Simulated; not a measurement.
Input for the program:
Input:
```yaml
crystal:
  periodic: [false, false, false]
  atoms:
    - {symbol: C, position_ang: [-0.00144414, 0.73000800, -0.35995311]}
    - {symbol: O, position_ang: [-0.00748305, 0.00189188, 0.82965293]}
    - {symbol: C, position_ang: [0.00790651, -0.73164183, -0.35653572]}
    - {symbol: H, position_ang: [0.91359944, 1.26850639, -0.57927564]}
    - {symbol: H, position_ang: [-0.91922625, 1.25674262, -0.59577996]}
    - {symbol: H, position_ang: [-0.90305435, -1.27117243, -0.58986961]}
    - {symbol: H, position_ang: [0.92977134, -1.25940866, -0.57336529]}
basis:
  gaussian:
    orbitals: STO-3G
magnetization: {spin_polarized: false}
correlation: {method: ccsd_t}
```

Task: Estimate the number of basis functions that CCSD(T)/STO-3G returns for this input.

Result: 19

Task: Predict the coupled-cluster correlation energy (without the perturbative part) from CCSD(T)/STO-3G.

Result: -0.1850 Eh

Task: What T1 diagnostic does CCSD(T)/STO-3G give?

Result: 0.007

Task: Estimate the total energy that CCSD(T)/STO-3G returns for this input.

Result: -302.224968 Ry
